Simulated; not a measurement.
Reaction (redistribution): `CBC(F)S` + `[OH][GeH]` → `OBC(F)S` + `[CH3][GeH]`

Isolated molecules relaxed with PBE0-D4/def2-TZVP; ΔE leaves out vibrations. CCSD(T)/CBS is the MP2 limit (def2-TZVPP, def2-QZVPP) plus CCSD(T) − MP2 in def2-TZVPP, frozen cores. DFT in def2-TZVPP. B3LYP here is the variant with VWN-RPA as its local correlation; programs differ in this. For Ge outer-core shells are correlated without core-valence functions, which leaves a few kJ/mol of doubt a bond. Scalar relativity is left out up to krypton. One conformer a species, not always the lowest. Close contacts that the SMILES don't draw, and that count in the energies: S···B 2.17 Å in `CBC(F)S`.

```tsv
level	ΔE (kJ/mol)	difference from CCSD(T)/CBS
PBE-D4	-18.6	17.6
r2SCAN-D4	-23.4	12.8
PBE0-D4	-28.4	7.8
B3LYP-D4	-35.1	1.1
ωB97X-V	-35.9	0.3
ωB97M-V	-34.8	1.4
B2PLYP	-35.2	1.0
PBE	-20.5	15.7
r2SCAN	-23.9	12.3
PBE0	-30.0	6.2
B3LYP	-38.0	-1.8
HF/def2-TZVPP	-66.4	-30.2
MP2/def2-TZVPP	-29.2	7.0
SCS-MP2/def2-TZVPP	-34.8	1.4
CCSD/def2-TZVPP	-43.4	-7.2
CCSD(T)/def2-TZVPP	-36.6	-0.4
HF/def2-QZVPP	-66.0	-29.8
MP2/def2-QZVPP	-28.8	7.4
SCS-MP2/def2-QZVPP	-34.8	1.4
HF/CBS(def2)	-65.9	-29.7
MP2/CBS(def2)	-28.7	7.5
CCSD/CBS(def2)	-43.0	-6.8
CCSD(T)/CBS	-36.2	0
```

Largest T1 diagnostic among the species: 0.016.

In def2-TZVPP, CCSD(T) changes the Hartree–Fock value by +29.8 kJ/mol (the triples alone add +6.8 kJ/mol) and MP2 changes it by +37.2 kJ/mol. From PBE to PBE0 (25 % exact exchange), in def2-TZVPP and without D4, ΔE moves by −9.5 kJ/mol.

CCSD(T)/CBS has its own doubt, a few kJ/mol and more with outer-core shells, so smaller differences from it don't rank the levels.

Wall-clock times of runs on species here (4 to 11 atoms): PBE0-D4/def2-TZVPP single point (4 runs), 1.1 to 3.5 s each on 2 to 4 threads; CCSD(T)/def2-QZVPP single point (2 runs), 2 to 9 s each on one NVIDIA H100 GPU, with 2 threads; wB97M-V/def2-TZVPP single point (4 runs), 3.1 to 14 s each on 2 to 4 threads; CCSD(T)/def2-TZVPP single point (4 runs), 5.5 s to 2.7 min each on 2 to 4 threads. They ran on AMD EPYC 7R13 or Arm Neoverse V2. The hosts and some GPUs were shared, and the program was a development build.
